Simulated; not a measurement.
Results of a calculation; reference values are marked as such.
Effect of the nuclear size on the thorium ion Th+, [Rn] 6d1 7s2. Level of theory: Dirac Kohn-Sham, exchange-only LDA, spin-unpolarised, spherical densities, finite nucleus; open shells are shared between the two j in proportion to 2j + 1; Fermi nuclear charge, rms radius 5.7848 fm (a radial shooting solver on a logarithmic mesh with Libxc functionals). The rms radius is varied about that value; shifts are against it.

rms radius (fm)  total energy shift (eV)  density at nucleus (e/bohr^3)  1s1/2 shift (meV)  2s1/2 shift (meV)  6s1/2 shift (meV)  6p1/2 shift (meV)  7s1/2 shift (meV)  6d5/2 shift (meV)  7p1/2 (empty) shift (meV)
4.9402                             -81.9                      5.654e+06             -31900              -5260              -14.3               1.50              -1.61               1.42                      0.585
5.5476                             -23.6                      5.312e+06              -9200              -1520              -4.12              0.431             -0.465              0.411                      0.169
5.7848                                 0                      5.194e+06              0.000              0.000              0.000              0.000              0.000              0.000                      0.000
6.103                               32.4                      5.047e+06              12600               2080               5.65             -0.590              0.638             -0.563                     -0.231
7.1384                               143                      4.637e+06              55800               9180               25.0              -2.60               2.82              -2.49                      -1.02

Slopes of the eigenvalues against <r^2> in GHz/fm^2, as finite differences over the two radii next to the reference (eigenvalue slopes, not the field-shift constants of lines): 1s1/2 815000, 2s1/2 134000, 6s1/2 365, 6p1/2 -38.2, 7s1/2 41.2, 6d5/2 -36.4, 7p1/2 (empty) -14.9.

Cost: 5 timed runs behind this took 0.29 to 0.3 s of wall time each (median 0.29 s), on one thread (processor not recorded).
